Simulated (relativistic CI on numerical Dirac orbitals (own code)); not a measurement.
Calculated at this level of theory: Dirac-Coulomb-Breit CI, separate exchange-only KLI orbitals for each configuration, model QED (radiative potential, 1s self-energy scaled to tabulated hydrogen-like ionisation energies), unscaled Slater integrals (own radial code, finite nucleus).

The strongest absorption lines from the ground level of an ion, among the configurations computed and to levels below about 380 eV (vacuum wavelength in Å, gf): 39.440 (1.6), 44.294 (5.3), 44.326 (2.5), 44.624 (3.2), 51.052 (27), 51.070 (13), 51.205 (3.3), 51.367 (16).

(1) Which ion is it?
A. Md XXV
B. Bh XXXI
C. Rf XXVIII
D. Nh XXXVII

Answers

(1) B. Bh XXXI has 77 electrons and the ground level 5s²5p⁶5d⁹ ²D5/2; the strongest line goes to 5s²5p⁶5d⁸5f ²F°7/2. The pattern of lines fixes the number of electrons, and along that sequence the line energies rise steadily with the charge (about as its square where n changes within one kind of shell, about linearly where n is kept but much faster in heavy ions where fine structure, which grows about as Z⁴, sets the gap, and irregularly where shells cross), which fixes Z. Configurations outside the model, such as inner-shell arrays, can give stronger lines. At this charge energies of transitions that change n are usually good to better than 1 %, and those within a shell (Δn = 0) to a few per cent.

LS names give the leading component of a level, which can be under half, so a name can repeat, a term be missing and a line seem to break the LS rules.

The run behind this took 4.4 s (wall time) on one thread of Arm Neoverse N1. The host was shared, so the time is rough.
